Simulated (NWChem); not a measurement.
```
                  SMILES  formula  geometry optimised at
-  ---------------------  -------  ---------------------
A    O=C=[N][In]([F])[F]  CF2InNO          PBE0/def2-SVP
B             O=C=NB(F)F   CBF2NO          PBE0/def2-SVP
C  [Ga]([F])([F])[N]=C=O  CF2GaNO          PBE0/def2-SVP
D    [F][Al]([F])[N]=C=O  CAlF2NO          PBE0/def2-SVP
```

Question: Rank by static isotropic polarisability, lowest first, as NWChem gives it at PBE/def2-SVPD; def2 core potentials past Kr. Flexible species stand in one conformer each, which need not be the lowest.

Answer: B (37.3 bohr³), D (43.3 bohr³), C (47.0 bohr³), A (54.9 bohr³)
